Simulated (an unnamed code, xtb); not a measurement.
**Two isomers of C5H7GeNO**

Structure X: `[GeH3][O]c1cccnc1`, a singlet. Structure Y: `N#C[C@@H]1C=CC[O][GeH2]1`, a singlet. Both are isolated molecules in the gas phase, relaxed with r2SCAN-D4/def2-SVP; the shapes shown needn't be the lowest conformers.

X (Å):

```yaml
atoms:
  - { symbol: C, position_ang: [0.5629, 1.1283, 0.7509] }
  - { symbol: C, position_ang: [0.0307, -0.1061, 0.3526] }
  - { symbol: C, position_ang: [-0.4734, -0.9634, 1.3341] }
  - { symbol: C, position_ang: [-0.4298, -0.5629, 2.6710] }
  - { symbol: C, position_ang: [0.5570, 1.4324, 2.1292] }
  - { symbol: Ge, position_ang: [1.1899, 1.8707, -1.8825] }
  - { symbol: N, position_ang: [0.0766, 0.6138, 3.0588] }
  - { symbol: O, position_ang: [1.0813, 2.0497, -0.0869] }
  - { symbol: H, position_ang: [1.8457, 3.1834, -2.2991] }
  - { symbol: H, position_ang: [2.0573, 0.6449, -2.2012] }
  - { symbol: H, position_ang: [-0.2291, 1.7095, -2.4456] }
  - { symbol: H, position_ang: [0.0077, -0.3978, -0.7029] }
  - { symbol: H, position_ang: [-0.8958, -1.9341, 1.0585] }
  - { symbol: H, position_ang: [-0.8185, -1.2163, 3.4617] }
  - { symbol: H, position_ang: [0.9716, 2.3966, 2.4509] }
```

Y (Å):

```yaml
atoms:
  - { symbol: C, position_ang: [1.2225, 1.3413, 2.3127] }
  - { symbol: C, position_ang: [1.4163, 1.8840, 0.9788] }
  - { symbol: C, position_ang: [0.1044, 2.1759, 0.2671] }
  - { symbol: C, position_ang: [-0.4888, 1.4040, -0.6577] }
  - { symbol: C, position_ang: [-0.0489, 0.0890, -1.2269] }
  - { symbol: Ge, position_ang: [2.4418, 0.6197, -0.1518] }
  - { symbol: N, position_ang: [1.0739, 0.8795, 3.3718] }
  - { symbol: O, position_ang: [1.1528, -0.4592, -0.7451] }
  - { symbol: H, position_ang: [2.0009, 2.8172, 1.0754] }
  - { symbol: H, position_ang: [-0.3906, 3.1095, 0.5592] }
  - { symbol: H, position_ang: [-1.4358, 1.7648, -1.0795] }
  - { symbol: H, position_ang: [-0.0118, 0.1962, -2.3338] }
  - { symbol: H, position_ang: [-0.8513, -0.6503, -1.0332] }
  - { symbol: H, position_ang: [3.4079, -0.2790, 0.6136] }
  - { symbol: H, position_ang: [3.0869, 1.4076, -1.3068] }
```

**Question.** Which of the two would you expect CCSD(T)/def2-SVP + ΔMP2/def2-TZVPP electronic energies to favour?

**Answer.** Structure X; the calculation gives E(Y) − E(X) = +0.481 eV.

Level by level:

```
                             level            geometry  E(Y) − E(X) (eV)  departure from the last row (eV)  job, with rough time for the two
                r2SCAN-D4/def2-SVP  r2SCAN-D4/def2-SVP              +1.050                            +0.568               optimisation, 2 min
                       HF/def2-SVP  r2SCAN-D4/def2-SVP              +0.643                            +0.162           part of the CCSD(T) run
                      MP2/def2-SVP  r2SCAN-D4/def2-SVP              +0.664                            +0.183           part of the CCSD(T) run
                  CCSD(T)/def2-SVP  r2SCAN-D4/def2-SVP              +0.588                            +0.107                      single point
CCSD(T)/def2-SVP + ΔMP2/def2-TZVPP  r2SCAN-D4/def2-SVP              +0.481                                               single point, 3.4 min
```

As drawn, Y has 1 C≡N, 3 C–C, 1 C=C, 1 C–Ge, 1 C–H in place of 4 C∷C, 2 C∷N, 1 Ge–H (∷ is an aromatic bond). Structure X has a 6-membered ring (with an aromatic ring), Y a 6-membered ring.

The levels shown agree on the order. The largest departure from CCSD(T)/def2-SVP + ΔMP2/def2-TZVPP is that of r2SCAN-D4/def2-SVP, 0.568 eV. Levels run at GFN2-xTB geometries aren't shown. The last row adds to CCSD(T) the change of the MP2 difference between the two basis sets, here −0.107 eV.

With thermal terms from frequencies at re-optimised GFN2-xTB minima (ideal gas, soft modes damped towards free rotors, one conformer each, 298.15 K, 1 atm): on the last row, ΔE + ΔZPE = +0.518, ΔH = +0.537, ΔG = +0.504 eV.

The correlated steps freeze 16 core orbitals; the filled d shell of Ge is correlated, in a basis made for valence electrons. Mirror images aren't counted in ΔG. Run with the unnamed code, xtb 6.7.1; the last row on 4 threads of Arm Neoverse V1 on a shared host.
